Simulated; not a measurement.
Input (PBE/def2-TZVP):

Input:
```yaml
crystal:
  periodic: [false, false, false]
  atoms:
    - {symbol: Ga, position_ang: [0.39713029, -0.00459403, 0.42121933]}
    - {symbol: Cl, position_ang: [0.98926004, 0.33117172, -1.65455401]}
    - {symbol: Cl, position_ang: [-1.71343880, -0.32279437, 0.88644818]}
basis:
  gaussian:
    orbitals: def2-TZVP
hamiltonian:
  xc: {name: PBE}
magnetization: {spin_polarized: true, initial_magnetization: 1}
relax: {f_tol: 0.003, max_steps: 100}
```

Output:

```
Functional definition: PBE
integrals: 0.05 GiB planned
880 factors; their error is unknown
mean field: 0.41 GiB planned
mean field evaluation 1: about -77406.1458 eV, gradient 2.6e1 eV
mean field evaluation 2: about -77398.4790 eV, gradient 5.2e1 eV
mean field evaluation 4: about -77408.1735 eV, gradient 1.8e0 eV
mean field evaluation 8: about -77408.1796 eV, gradient 4.4e-2 eV
mean field evaluation 16: about -77408.1796 eV, gradient 8.8e-6 eV
mean field -77408.17958978 eV, -2844.6981307757 hartree, gradient 8.8e-6 eV, S^2 0.752074; 0 other end points of the search recorded, 0 dependent functions left out
the calculation of the forces begins
reference -77408.17962364 eV, -2844.6981320200 hartree; 33, 32 occupied and 89, 90 virtual orbitals, 880 factors
relax step   1: F+E_penalty+E_count = -77408.17958978 eV  Δ(F+E_penalty+E_count) = +0.000e0 eV  max|allowed force component| = 1.873e-2 eV/Å  Δτ_max = 0.0000 Å  (28 SCF iters, accepted)
these checks for a lower state are left out or cut short: starts, cluster_reference, orbital_swaps, neighbouring_geometries, increment
integrals: 0.05 GiB planned
880 factors; their error is unknown
mean field: 0.41 GiB planned
mean field -77408.17984539 eV, -2844.6981401691 hartree, gradient 2.5e-5 eV, S^2 0.752079; 0 other end points of the search recorded, 0 dependent functions left out
the calculation of the forces begins
reference -77408.17987926 eV, -2844.6981414140 hartree; 33, 32 occupied and 89, 90 virtual orbitals, 880 factors
relax step   2: F+E_penalty+E_count = -77408.17984539 eV  Δ(F+E_penalty+E_count) = -2.556e-4 eV  max|allowed force component| = 7.380e-3 eV/Å  Δτ_max = 0.0066 Å  (27 SCF iters, accepted)
these checks for a lower state are left out or cut short: starts, cluster_reference, orbital_swaps, neighbouring_geometries, increment
integrals: 0.05 GiB planned
880 factors; their error is unknown
mean field: 0.41 GiB planned
mean field -77408.17989429 eV, -2844.6981419662 hartree, gradient 2.4e-5 eV, S^2 0.752083; 0 other end points of the search recorded, 0 dependent functions left out
the calculation of the forces begins
reference -77408.17992817 eV, -2844.6981432113 hartree; 33, 32 occupied and 89, 90 virtual orbitals, 880 factors
relax step   3: F+E_penalty+E_count = -77408.17989429 eV  Δ(F+E_penalty+E_count) = -4.890e-5 eV  max|allowed force component| = 1.371e-4 eV/Å  Δτ_max = 0.0044 Å  (28 SCF iters, accepted)
integrals: 0.05 GiB planned
880 factors; their error is unknown
mean field: 0.41 GiB planned
mean field evaluation 32: about -77398.5165 eV, gradient 5.2e1 eV
mean field -77408.17989429 eV, -2844.6981419662 hartree, gradient 2.4e-5 eV, S^2 0.752083; 1 other end points of the search recorded, 0 dependent functions left out
the calculation of the forces begins
reference -77408.17992817 eV, -2844.6981432113 hartree; 33, 32 occupied and 89, 90 virtual orbitals, 880 factors
Total energy: -77408.17992817 eV, -2844.6981432113 hartree
Atom 0 at     0.390326    -0.004515     0.414002 Å, force    -0.000129     0.000001    -0.000137 eV/Å
Atom 1 at     0.999676     0.332830    -1.657540 Å, force     0.000071     0.000001     0.000062 eV/Å
Atom 2 at    -1.717051    -0.324531     0.896651 Å, force     0.000058    -0.000002     0.000075 eV/Å
Dipole moment:     0.230108    -0.002662     0.244066 e Å
```

It need not be the lowest isomer of its formula.
